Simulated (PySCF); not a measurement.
## How a change of structure moves an absorption spectrum

Theory: TDDFT B3LYP/def2-SVPD, vertical, gas phase, core orbitals frozen in the response in PySCF 2.14.0, density-fitted response routines. Geometries: PBE0-D3(BJ)/def2-SVP; one conformer of each isolated species. Triplets are in the Tamm–Dancoff approximation.

Parent: SiHMe2Cl, `[H][Si](C)(C)Cl`, with lowest singlet excitation energy 7.59 eV, LUMO energy 0.22 eV, HOMO energy -8.33 eV, mean static polarisability 66.3 au. Its spectrum: 7.59 eV (f 0.000); 7.63 eV (f 0.019); 7.73 eV (f 0.082); 7.80 eV (f 0.026); 8.24 eV (f 0.040).

Shifts from the parent:

| change | SMILES | Δ S1 (eV) | Δ LUMO (eV) | Δ HOMO (eV) | Δ α (au) |
| --- | --- | --- | --- | --- | --- |
| one ligand: Cl to OMe | [H][Si](C)(C)OC | -0.57 | +0.15 | +0.77 | +2.8 |
| one ligand: Cl to SiH3 | [H][Si](C)(C)[SiH3] | -0.81 | -0.16 | +0.75 | +19.7 |
| one ligand: Cl to OEt | [H][Si](C)(C)OCC | -0.60 | +0.17 | +0.84 | +15.5 |

(1) Predict the same shifts for this change: one ligand: Cl to Et (`[H][Si](C)(C)CC`).

Answers

(1) Δ lowest singlet excitation energy -0.27 eV, Δ LUMO energy +0.16 eV, Δ HOMO energy +0.50 eV, Δ mean static polarisability +12.2 au. Spectrum: 7.31 eV (f 0.009); 7.67 eV (f 0.013); 7.82 eV (f 0.039); 7.92 eV (f 0.014); 8.00 eV (f 0.008). S1 falls most with one ligand: Cl to SiH3 (-0.81 eV); all changes lower it. S1 is simply the lowest singlet of each species and needn't be the same kind of state throughout. Over these 4 changes the shifts of S1 and of the HOMO–LUMO gap correlate with r = 1.00.

Without π bonds the low states are Rydberg-like; a valence basis with one diffuse set may place them up to an eV too high.

Timing: 5 timed runs behind this (TDDFT B3LYP/def2-SVPD; inputs of 11 to 18 atoms) needed 77 s to 3.1 min of wall time each (median 2.9 min), on one thread of various Arm Neoverse processors. The hosts were shared, so the times are rough.
